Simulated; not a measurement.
**Molecular dynamics of BBrH$_{4}$O**

input.yaml

```yaml
crystal:
  periodic: [false, false, false]
  atoms:
    - { symbol: B, position_ang: [0.02346, 0.029037, 0.176885] }
    - { symbol: O, position_ang: [-0.09387, -0.085268, 1.636707] }
    - { symbol: H, position_ang: [-1.009951, -0.237143, 1.903831] }
    - { symbol: H, position_ang: [1.132467, -0.143812, -0.245488] }
    - { symbol: H, position_ang: [-0.977798, -0.156774, -0.466301] }
    - { symbol: Br, position_ang: [0.116766, 2.439222, 0.529557] }
    - { symbol: H, position_ang: [0.057224, 1.210438, 1.60461] }
basis:
  gaussian: { orbitals: def2-SVP }
hamiltonian:
  xc: pbe0
  dispersion: d4
md:
  timestep: 0.5
  n_steps: 200
  ensemble: nve
  temperature: 100.0
  initial_velocities: maxwell_boltzmann
  seed: 10923
```

Launched with:

```bash
$ dft run input.yaml --threads 2 --pin off --max-ram 3072MiB --backend cpu --events-out ev --progress --plain --runs-dir out
```

It starts at the highest image of a converged band, a first-order saddle point between two minima.

Output, in part (step lines, the closing report, with atoms numbered from 0):

```
md step     0: t =     0.00 fs  T =   100.0 K  F+E_penalty+E_count = -72813.14025150 eV  E_kin = 0.064630 eV  conserved = -72813.07562151 eV  (23 SCF iters)
md step     1: t =     0.50 fs  T =    97.7 K  F+E_penalty+E_count = -72813.13871096 eV  E_kin = 0.063118 eV  conserved = -72813.07559282 eV  (23 SCF iters)
md step     2: t =     1.00 fs  T =    91.2 K  F+E_penalty+E_count = -72813.13450144 eV  E_kin = 0.058968 eV  conserved = -72813.07553386 eV  (24 SCF iters)
md step     3: t =     1.50 fs  T =    82.1 K  F+E_penalty+E_count = -72813.12852221 eV  E_kin = 0.053062 eV  conserved = -72813.07545990 eV  (24 SCF iters)
md step     4: t =     2.00 fs  T =    72.0 K  F+E_penalty+E_count = -72813.12192195 eV  E_kin = 0.046535 eV  conserved = -72813.07538654 eV  (24 SCF iters)
md step     5: t =     2.50 fs  T =    62.7 K  F+E_penalty+E_count = -72813.11585228 eV  E_kin = 0.040526 eV  conserved = -72813.07532641 eV  (24 SCF iters)
md step     6: t =     3.00 fs  T =    55.7 K  F+E_penalty+E_count = -72813.11126204 eV  E_kin = 0.035974 eV  conserved = -72813.07528818 eV  (22 SCF iters)
md step     7: t =     3.50 fs  T =    51.8 K  F+E_penalty+E_count = -72813.10875609 eV  E_kin = 0.033480 eV  conserved = -72813.07527597 eV  (22 SCF iters)
[... lines left out ...]
Total energy: -72813.68830398 eV, -2675.8536902807 hartree
Atom 0 at     0.038062    -1.073558     0.456356 Å, force     0.120103    -0.378946     0.125864 eV/Å
Atom 1 at    -0.270463    -1.336573     1.740999 Å, force    -0.217152     0.071319    -0.101617 eV/Å
Atom 2 at    -1.164786    -1.050940     1.965515 Å, force     0.145379     0.045848     0.073510 eV/Å
Atom 3 at     1.090788    -1.498269     0.059941 Å, force     0.225207     0.069117     0.012314 eV/Å
Atom 4 at    -0.724012    -0.518337    -0.284876 Å, force    -0.272904     0.217880    -0.110523 eV/Å
Atom 5 at     0.132994     2.840850     0.478426 Å, force     0.310223     0.177597    -0.015839 eV/Å
Atom 6 at     1.359848     3.588484     0.456825 Å, force    -0.310856    -0.202815     0.016289 eV/Å
Dipole moment:    -0.130015     0.269881     0.087198 e Å
```

The steps, from the saved trajectory:

| time (fs) | T (K) | potential energy less start (eV) | conserved less start (meV/atom) |
| --- | --- | --- | --- |
| 0 | 100 | 0.000 | 0.00 |
| 3 | 56 | 0.029 | 0.05 |
| 6 | 72 | 0.019 | 0.02 |
| 9 | 96 | 0.003 | 0.05 |
| 12 | 186 | -0.056 | -0.01 |
| 15 | 194 | -0.060 | 0.06 |
| 18 | 353 | -0.164 | -0.03 |
| 21 | 383 | -0.183 | 0.04 |
| 24 | 505 | -0.262 | 0.01 |
| 27 | 612 | -0.331 | 0.01 |
| 30 | 715 | -0.398 | -0.01 |
| 33 | 748 | -0.419 | 0.01 |
| 36 | 759 | -0.426 | 0.03 |
| 39 | 830 | -0.472 | -0.02 |
| 42 | 817 | -0.463 | 0.04 |
| 45 | 863 | -0.493 | -0.01 |
| 48 | 837 | -0.476 | 0.05 |
| 51 | 930 | -0.537 | -0.04 |
| 54 | 875 | -0.501 | 0.06 |
| 57 | 920 | -0.530 | -0.02 |
| 60 | 858 | -0.489 | 0.06 |
| 63 | 952 | -0.551 | -0.04 |
| 66 | 910 | -0.523 | 0.06 |
| 69 | 967 | -0.561 | -0.04 |
| 72 | 884 | -0.507 | 0.06 |
| 75 | 948 | -0.548 | -0.02 |
| 78 | 906 | -0.521 | 0.06 |
| 81 | 963 | -0.558 | -0.04 |
| 84 | 887 | -0.508 | 0.05 |
| 87 | 935 | -0.540 | -0.02 |
| 90 | 886 | -0.508 | 0.05 |
| 93 | 932 | -0.538 | -0.03 |
| 96 | 888 | -0.509 | 0.05 |
| 99 | 929 | -0.536 | -0.01 |

All steps were run. The conserved energy stayed within 0.074 meV per atom of its start (net change -0.041 meV per atom), so the integration is sound. The kinetic energy rose, since the run started high on the potential surface and went downhill. It ends in pieces (BH3O + BrH), so much of that is their flight and rotation, not heat. A run of 0.1 ps of so small a system gives no equilibrium averages. The orbitals stay closed-shell, which can raise the energy where a bond breaks towards radicals; this wasn't checked here.

Between its relaxed ends the band would form B1–Br6, O2–H7 and break Br6–H7. These pairs go: B1–Br6 2.44 → 3.92 Å, O2–H7 1.30 → 5.34 Å, Br6–H7 1.63 → 1.44 Å. In the last frame they stand as before the step (other bonds may differ from the relaxed reactants and products). It ends as BH3O + BrH. Pairs count as bonded within 1.25 times the sum of covalent radii (0.12 Å more for H–H).

Last frame:

```xyz
7
Properties=species:S:1:pos:R:3
B 0.038 -1.074 0.456
O -0.271 -1.337 1.741
H -1.165 -1.051 1.966
H 1.091 -1.498 0.060
H -0.724 -0.518 -0.285
Br 0.133 2.841 0.478
H 1.360 3.588 0.457
```

The run took 5 min on 2 threads of Arm Neoverse V1, on a shared host, peak memory 0.18 GiB.
